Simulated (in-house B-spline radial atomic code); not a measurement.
Configurations of Am⁺, with energies counted from [Rn] 5f7 7s1. Method: Dirac-Hartree-Fock, average of configuration, Fermi nucleus of rms radius 5.9048 fm. Calculated with an all-electron radial atomic-structure program (B-spline basis). Energies include first-order Breit, QED and recoil terms.

Occupations are held fixed; configurations that lie above the ionisation limit could autoionise.

| configuration | E - E(ref) (eV) | highest orbital | its <r> (bohr) |
| --- | --- | --- | --- |
| [Rn] 5f6 7s2 | -0.19014 | 7s1/2 | 3.7 |
| [Rn] 5f7 6d1 | 2.2469 | 6d5/2 | 3.337 |
| [Rn] 5f6 7s1 8d1 | 8.9187 | 8d5/2 | 14.35 |
| [Rn] 5f7 6g1 | 9.2875 | 6g7/2 | 21.99 |
| [Rn] 5f6 7s1 11p1 | 10.333 | 11p3/2 | 33.76 |
| [Rn] 5f6 7s1 9g1 | 10.872 | 9g7/2 | 55.64 |
| [Xe] 4f14 5d10 5f7 6s2 6p5 7s1 9d1 | 32.644 | 9d5/2 | 22.15 |
| [Xe] 4f14 5d9 5f7 6s2 6p6 7s1 10p1 | 125.73 | 10p3/2 | 24.33 |
| [Xe] 4f14 5d9 5f7 6s2 6p6 7s1 9g1 | 126.74 | 9g7/2 | 55.64 |

(1) Order these further configurations by energy, lowest first.
A. [Rn] 5f6 6d1 7s1
B. [Xe] 4f14 5d10 5f7 6s2 6p5 6g1 7s1
C. [Xe] 4f14 5d10 5f7 6s2 6p5 7s1 8d1
D. [Rn] 5f7 7d1
E. [Rn] 5f7 11p1

(2) How far above the reference does [Rn] 5f7 8g1 lie?

(3) How far above the reference does [Rn] 5f7 10g1 lie?

(4) How far above the reference does [Rn] 5f7 11s1 lie?

(5) Is the reference the lowest configuration at this level of theory?

Results:

(1) A (0.9016 eV), D (6.6663 eV), E (9.6171 eV), C (31.782 eV), B (32.877 eV).

(2) 9.949 eV; its least bound orbital is 8g7/2 with <r> = 42.98 bohr.

(3) 10.255 eV; its least bound orbital is 10g7/2 with <r> = 69.98 bohr.

(4) 9.438 eV; its least bound orbital is 11s1/2 with <r> = 30.03 bohr.

(5) No: [Rn] 5f6 7s2 lies 0.1901 eV lower. Averages of configurations without correlation can order differently from the measured ground levels.

Timing: 20 timed runs behind this needed 1.8 to 10 s of wall time each (median 4.2 s), on one thread (processor not recorded).
